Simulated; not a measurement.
**Reading a saddle point**

A first-order saddle point of CH$_{4}$BBr, closed shell, PBE0-D4/def2-TZVP, with one imaginary mode of 160i cm⁻¹:

B1  (-0.123, -0.268, 0.736)
Br2  (2.303, -0.138, -0.239)
C3  (-0.901, -0.032, -0.399)
H4  (1.065, 0.688, -0.281)
H5  (0.206, -0.367, 1.861)
H6  (-1.945, 0.241, -0.244)
H7  (-0.604, -0.125, -1.434)
(Å)

Program: an electronic-structure code. Basis: def2-TZVPP and def2-QZVPP. Cores are frozen in the correlated methods. Filled d shells of the heavier atoms are correlated. The def2 sets are not built for correlating such inner shells, so the correlated values are less sure here. Extrapolation: Hartree–Fock as exp(−7.88 √X), correlation as X^−2.97.

**Question.** Which contacts change along the imaginary mode, and what lies on either side? (A judgement: the text doesn't fix the answer.)

**Answer.** The calculation gives: The step is CH₄BBr ([CH3][BH][Br]) → CH₃B ([BH][CH2]) + HBr, with the molecules in contact on both sides. Shortening one way: Br2–H4; lengthening the same way: B1–Br2, C3–H4.
| pair | one side (Å) | saddle (Å) | other side (Å) |
| --- | --- | --- | --- |
| Br2–H4 | 3.74 | 1.49 | 1.45 |
| B1–Br2 | 1.91 | 2.62 | 3.89 |
| C3–H4 | 1.10 | 2.10 | 2.14 |

**Question.** Which side is lower, and how far does the saddle lie above each? (To be estimated.)

**Answer.** By the calculation: The side with B1–Br2, C3–H4 short is lower by 66.48 kcal/mol; the saddle lies 70.54 kcal/mol above it and 4.06 kcal/mol above the other (CCSD(T) at an estimated basis limit (MP2 extrapolated from triple and quadruple zeta, plus CCSD(T) − MP2 in triple zeta); electronic energies).

T1 diagnostic: at most 0.011.

Labels in which every atom is bracketed show which atoms are joined, not bond orders.

For scale, one of the runs: CCSD(T)/def2-TZVPP, 166 basis functions, launched by `dft run in.yaml --threads 2 --pin off --events-out ev --progress --plain --max-ram 4352MiB`. Hardware: 2 CPU threads of an Intel Xeon 6975P-C, shared host. Wall time 20 s; peak host memory 1.5 GiB.
